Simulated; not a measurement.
System: C$_{2}$H$_{2}$Cl$_{2}$ (charge 0, singlet). 
Structure (B3LYP-D3(BJ)/def2-TZVP minimum search):
```
C
C 1 1.3247
H 1 1.0801 2 120.58
H 2 1.0801 1 120.58 3 0.00
Cl 2 1.7206 4 114.38 1 180.00
Cl 1 1.7206 3 114.38 2 180.00
```

Property: vertical triplet-singlet gap (E(triplet) - E(singlet); each state is the SCF solution reached for its spin), in kcal/mol. Correlated levels leave the core frozen unless marked. Open shells are spin-unrestricted. No spin-orbit coupling. Non-relativistic. Basis-set limits of correlation are two-point, X^-3; Hartree-Fock from the larger set. The bracket is a focal-point correction in the basis named.

Level to compare with: RI-MP2/CBS(aug-cc-pV(T+d)Z,aug-cc-pV(Q+d)Z)+[CCSD(T)-MP2]/aug-cc-pV(T+d)Z, 99.0 kcal/mol. It is a level with limits of its own, and the differences hold the functionals' basis error too.

Question: Rank these functionals by how close they come to RI-MP2/CBS(aug-cc-pV(T+d)Z,aug-cc-pV(Q+d)Z)+[CCSD(T)-MP2]/aug-cc-pV(T+d)Z, closest first: SVWN5/def2-TZVPD; r2SCAN/def2-TZVPD; PBE/def2-TZVPD.

Answer: SVWN5/def2-TZVPD (LDA, 96.4 kcal/mol, difference -2.6), PBE/def2-TZVPD (GGA, 92.1 kcal/mol, difference -6.9), r2SCAN/def2-TZVPD (meta-GGA, 87.9 kcal/mol, difference -11.1)
